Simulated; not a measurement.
Values are calculated unless marked as measured or tabulated.
Correlation energies from several functionals, in hartree. Species: Es58+ [Kr] 4d5; Os3+ [Xe] 4f14 5d5; Ag [Kr] 4d10 5s1; Ne [Ne]; Ar3+ [Ne] 3s2 3p3. Code: a radial shooting solver on a logarithmic mesh with Libxc functionals. Model: non-relativistic Kohn-Sham, exchange-only B88, spin-polarised, spherical densities, point nucleus. Every spin shell is full or empty, so the densities are truly spherical. Functionals are evaluated on that one density, not self-consistently.

functional    Es58+     Os3+       Ag        Ne      Ar3+
PW92        -5.2758  -7.6523  -4.4387  -0.73962   -1.2297
VWN5        -5.2923  -7.6848  -4.4584  -0.74318   -1.2361
Wigner      -2.2066  -3.8654  -2.4899  -0.51457  -0.71115
Chachiyo    -5.2323  -7.5644  -4.3785  -0.72409   -1.2054
LYP         -2.3344  -3.9615  -2.3632  -0.38280  -0.62037
OP (B88)    -2.3121  -3.8798  -2.2924  -0.37680  -0.59334
r2SCAN      -2.5403  -4.5173  -2.4881  -0.34594  -0.56965
B95         -3.6577  -5.5492  -2.9925  -0.38706  -0.67698
Tao-Mo      -2.4407  -4.3660  -2.3833  -0.31020  -0.51793

Run times: 5 timed runs behind this needed 0.09 to 0.26 s of wall time each (median 0.15 s), on one thread (processor not recorded).
